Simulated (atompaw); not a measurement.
Scattering properties, PAW (atompaw) potential for tellurium

atompaw 4.2.0.5 input, output lines left out:

```
Te 52
LDA-PW scalarrelativistic loggrid 1500 logderivrange -3 5 201
5 5 4 0 0 0
5 1 4
0 0 0
c
c
c
c
v
c
c
c
v
c
c
2
2.45 1.85 1.70 1.92
y
2.25
n
y
0.05
n
y
0.05
n
custom polynom2 7 10 vanderbiltortho sinc
3 0 troulliermartins
2.45
2.45
2.45
2.45
2.45
```

The phase is arctan(r·u′/u) with u = r·R(r), unwrapped; energies in Ry, scanned from -3 to 5 Ry. A pole is an energy at which the radial function vanishes at the test radius. The pseudo phase is shifted by a multiple of π to meet the all-electron one at the reference energy, and phase errors are pseudo minus all-electron; the curves can meet again beyond the range given. Levels narrower than the energy grid can be missing from the lists of poles. Where the grid stepped over a known ghost or core level, its pole and its step of π were put in at the level’s energy.

```json
{"channel": "s", "radius (bohr)": "2.46", "reference energy (Ry)": "-1.13", "poles, all-electron": "0.16", "poles, pseudo": "0.15", "unbroken range about the reference energy with phases within 0.05 rad": "below 3.6", "phase error 1 Ry above the reference energy (rad)": "-0.001"}
{"channel": "p", "radius (bohr)": "2.46", "reference energy (Ry)": "-0.45", "poles, all-electron": "1.56", "poles, pseudo": "-2.42, 1.56", "unbroken range about the reference energy with phases within 0.05 rad": "above -2.4", "phase error 1 Ry above the reference energy (rad)": "+0.000"}
{"channel": "d", "radius (bohr)": "2.46", "reference energy (Ry)": "0.05", "poles, all-electron": "4.02", "poles, pseudo": "-0.90, 3.99", "unbroken range about the reference energy with phases within 0.05 rad": "above -0.8", "phase error 1 Ry above the reference energy (rad)": "+0.037"}
```

Note: ghost states, extra bound levels that the all-electron valence spectrum of the same l lacks: s at -113.9 eV, p at -33.0 eV, d at -12.5 eV. A true bound ghost makes a file unfit for plane-wave use.

Phases in the s channel:

```tsv
E (Ry)	all-electron	pseudo
-3.00	1.212	1.210
-2.76	1.170	1.168
-2.52	1.112	1.110
-2.28	1.025	1.022
-2.04	0.881	0.878
-1.80	0.613	0.609
-1.56	0.087	0.085
-1.32	-0.600	-0.600
-1.08	-1.039	-1.039
-0.84	-1.262	-1.262
-0.60	-1.387	-1.388
-0.36	-1.467	-1.468
-0.12	-1.523	-1.524
0.12	-1.565	-1.566
0.36	-1.599	-1.600
0.60	-1.629	-1.630
0.84	-1.655	-1.656
1.08	-1.680	-1.680
1.32	-1.704	-1.704
1.56	-1.728	-1.728
1.80	-1.754	-1.754
2.04	-1.782	-1.782
2.28	-1.813	-1.813
2.52	-1.850	-1.850
2.76	-1.895	-1.897
3.00	-1.953	-1.956
3.24	-2.029	-2.039
3.48	-2.137	-2.162
3.72	-2.297	-2.361
3.96	-2.548	-2.708
4.20	-2.929	-3.248
4.44	-3.391	-3.780
4.68	-3.781	-4.119
4.92	-4.040	-4.315
```

Time and hardware: the atompaw run behind this needed 4.8 s of wall time on one thread (processor not recorded).
